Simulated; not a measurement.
Consider the homolysis of the Al–Br bond: `C[O][Al]([SH])[Br]` → `C[O][Al][SH]`• + Br•.

Calculated with an electronic-structure code (gas phase, PBE0-D4/def2-TZVP geometries, no zero-point term in ΔE). CBS: MP2 limit from def2 TZ/QZ plus the TZ coupled-cluster correction, frozen cores. DFT in def2-TZVPP. Open shells (•) are unrestricted, without spin–orbit coupling. Spin–orbit coupling would lower the free atoms: clearly for Br. For Br outer-core shells are correlated without core-valence functions, so the limit isn't a true one: a few kJ/mol of doubt a bond, and 10 to 20 or more in all where bonds break to atoms. Scalar relativity is left out up to krypton. One conformer a species, not always the lowest.

Question: What is ΔE at CCSD(T)/CBS? (Best estimate.)

Answer: The calculation gave: +4.75 eV.

Question: What do these levels give: revPBE, r2SCAN0, MP2/def2-SVP, CCSD(T)/def2-SVP, CCSD/def2-TZVPP, CCSD/CBS(def2)? (An estimate is asked.)

Answer: Computed: revPBE 4.22, r2SCAN0 4.51, MP2/def2-SVP 4.56, CCSD(T)/def2-SVP 4.40, CCSD/def2-TZVPP 4.47, CCSD/CBS(def2) 4.67 eV.

Largest T1 diagnostic among the species: 0.014.

At CCSD(T), def2-SVP lies −0.34 eV from the extrapolated value and def2-TZVPP −0.19 eV: correlation converges slowly with the basis, and small sets miss more of it in the bonded molecule than in its fragments. From r2SCAN to r2SCAN0 (25 % exact exchange), in def2-TZVPP and without D4, ΔE moves by −0.04 eV: exact exchange takes away binding that semilocal exchange gives to molecules.

Wall-clock times of runs on species here (8 to 9 atoms): PBE0-D4/def2-TZVPP single point (2 runs), 3.2 to 3.5 s each; CCSD(T)/def2-SVP single point (2 runs), 4.8 to 6.5 s each; PBE0-D4/def2-TZVP relaxation (2 runs), 45 to 49 s each; PBE0-D4/def2-TZVP vibrational analysis (2 runs), 94 s to 2.3 min each; CCSD(T)/def2-TZVPP single point (2 runs), 2.6 to 3 min each. They ran on 4 threads of Arm Neoverse V1 (where recorded). Some hosts were shared with other jobs. The program was a development build.
